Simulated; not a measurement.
Results of a calculation; reference values are marked as such.
Rn LXXV, configuration [Ne] 3s2 (the NIST ground configuration). Code: a radial shooting solver on a logarithmic mesh with Libxc functionals. Model: Dirac Kohn-Sham, relativistic LDA (MacDonald-Vosko exchange, VWN5 correlation), spin-unpolarised, spherical densities, finite nucleus; Fermi nuclear charge, rms radius 5.6915 fm.

Radial electron density D(r) = 4 pi r^2 rho(r):

r (bohr)   D(r) (e/bohr)
0.0005831          7.280
0.000647           8.486
0.0007237          9.992
0.000803           11.61
0.0008982          13.62
0.0009966          15.76
0.001106           18.21
0.001237           21.21
0.001373           24.38
0.001535           28.25
0.001703           32.28
0.001905           37.14
0.002114           42.14
0.002346           47.62
0.002624           54.05
0.002911           60.50
0.003256           67.88
0.003613           75.06
0.004009           82.45
0.004485           90.47
0.004976           97.77
0.005566           105.2
0.006176           111.5
0.006853           116.9
0.007665           121.4
0.008505           124.1
0.009513           125.2
0.01056            124.5
0.01181            121.9
0.0131             118.2
0.01454            113.5
0.01626            108.2
0.01804            103.8
0.02018            100.7
0.02239            100.1
0.02484            102.2
0.02779            107.5
0.03083            114.7
0.03449            123.7
0.03827            131.3
0.0428             136.6
0.0475             136.8
0.0527             131.4
0.05895            119.1
0.06541            102.8
0.07316            82.53
0.08118            63.99
0.09007            48.14
0.1007             35.71
0.1118             28.52
0.125              24.17
0.1387             21.48
0.154              18.66
0.1722             14.81
0.1911             10.74
0.2137             6.612
0.2371             3.648
0.2652             1.620
0.2943            0.6405
0.3266            0.2108
0.3653           0.05085
0.4053           0.01079
0.4533          0.001544
0.503          0.0001917

D(r) has 2 maxima, at r = 0.00959, 0.0453 bohr, and minima at 0.0219 bohr, inside which lie 2.15 electrons.

Cost: the calculation behind this took 0.05 s of wall time on one thread (processor not recorded).
